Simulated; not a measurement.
Reactions of C₄H₇FO (`C=C(F)C(C)O`).

Gas-phase electronic energies from the program, PBE0-D4/def2-TZVP geometries. CCSD(T)/CBS is the MP2 limit (def2-TZVPP, def2-QZVPP) plus CCSD(T) − MP2 in def2-TZVPP, frozen cores. This one scheme is used for every species. Double bonds are as drawn, so ΔE can hold a change between cis and trans. Functionals use def2-TZVPP. For Br outer-core shells are correlated without core-valence functions, which leaves a few kJ/mol of doubt a bond. Scalar relativity is left out up to krypton. One conformer a species, not always the lowest.

```tsv
reaction	ωB97X-V (kcal/mol)	B2PLYP (kcal/mol)	CCSD(T)/CBS(def2) (kcal/mol)
`C=C(F)C(C)O` → `C/C=C(\F)OC`	5.6	5.1	7.6
`C=C(F)C(C)O` + `[OH][AlH2]` → `CC(O)[O][AlH2]` + `C=CF`	5.8	5.8	7.1
`C=C(F)C(C)O` + `N[SiH3]` → `CC(O)N[SiH3]` + `C=CF`	5.3	5.1	5.4
`C=C(F)C(C)O` + HBr → `C=C(F)Br` + `CCO`	12.0	10.4	12.2
`C=C(F)C(C)O` + HCl → `C=C(Cl)C(C)O` + H–F	-0.5	-1.4	-4.5
`C=C(F)C(C)O` → `FC1CCOC1`	-9.5	-5.1	-5.8
`C=C(F)C(C)O` + CH₃NH₂ → `C=C(F)NC` + `CCO`	0.8	0.1	2.4
`C=C(F)C(C)O` → `C=CCOCF`	8.7	7.8	9.0
`C=C(F)C(C)O` → `CC/C=C(/O)F`	-4.2	-4.6	-3.3
`C=C(F)C(C)O` → `CO/C(C)=C\F`	11.4	10.9	12.9
```

Largest T1 diagnostic: 0.012, for `[OH][AlH2]`.

Wall-clock times of runs on species here: MP2/def2-QZVPP single point (13 runs), 4.9 to 47 s each. They ran on 2 to 4 threads of various AMD EPYC, Arm Neoverse and Intel Xeon processors (where recorded), plus one NVIDIA H100 GPU for one of the runs. Some shared hosts and GPUs; development build.
